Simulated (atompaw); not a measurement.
arsenic (As): PAW (atompaw) pseudisation with PBE, scalar-relativistic reference atom.

atompaw 4.2.0.5 was run on this input:

```
As 33
GGA-PBE scalarrelativistic loggrid 1500 logderivrange -16 5 526
4 4 3 0 0 0
4 0 1
4 1 4
0 0 0
c
c
v
v
c
v
v
v
2
1.00 0.70 0.70 0.50
n
n
y
-1.7
n
custom rrkj gramschmidtortho besselshape
3 1 troulliermartins
1.00
1.00
1.00
1.00
0.60
0.60
PWSCFOUT
UPFDX 0.0125d0 UPFXMIN -7.d0 UPFZMESH 33.d0
END
```

Command:

```bash
atompaw < As.input > As.log
```

Resulting log (summary file):

```
[... start of the log left out ...]
   Valence                  :     -770.50508182651527

 PAW parameters:
       lmax =            2
         rc =    1.0008530161122575
        irc =          981
   rc_shape =   0.70202830791581350
    rc_vloc =   0.70202830791581350
    rc_core =   0.50078861682057230
   Vloc: Norm-conserving Troullier-Martins with l= 3;e=   1.0000E+00
   Projector type: RRKJ pseudization + Gram-Schmidt ortho.
   Bessel compensation charge shape zeroed at   7.0203E-01

 Number of basis functions     6
 No.   n  nodes  l      Energy         Cp coeff         Occ
  1    3    2    0   -0.1411228E+02  0.1000000E+01  0.2000000E+01
  2    4    3    0   -0.1129727E+01 -0.5496551E-01  0.1000000E+01
  3    3    1    1   -0.9949667E+01  0.1000000E+01  0.6000000E+01
  4    4    2    1   -0.4290942E+00 -0.8062007E+00  0.4000000E+01
  5    3    0    2   -0.3108789E+01  0.1000000E+01  0.1000000E+02
  6  999    1    2   -0.1700000E+01 -0.4339546E-03  0.0000000E+00

 Eigenvalues of overlap operator (in the basis of projectors):
    1       -2.98446118E+00
    2        9.72298097E-02
    3        3.05593392E-01
    4        1.73215374E+00
    5        7.93850417E+00
    6        1.27677465E+01

The overlap operator has at least one negative eigenvalue!
It might be not positive definite...
Program is stopping.
This probably means that your projectors are too similar
or that your PAW basis is incomplete.
Advice: try to change your input parameters (f.i. : reference energies).
```

The run stopped because the overlap operator built from these waves and projectors is not positive definite.

The run took about 8.5 s on one core of a shared server CPU.
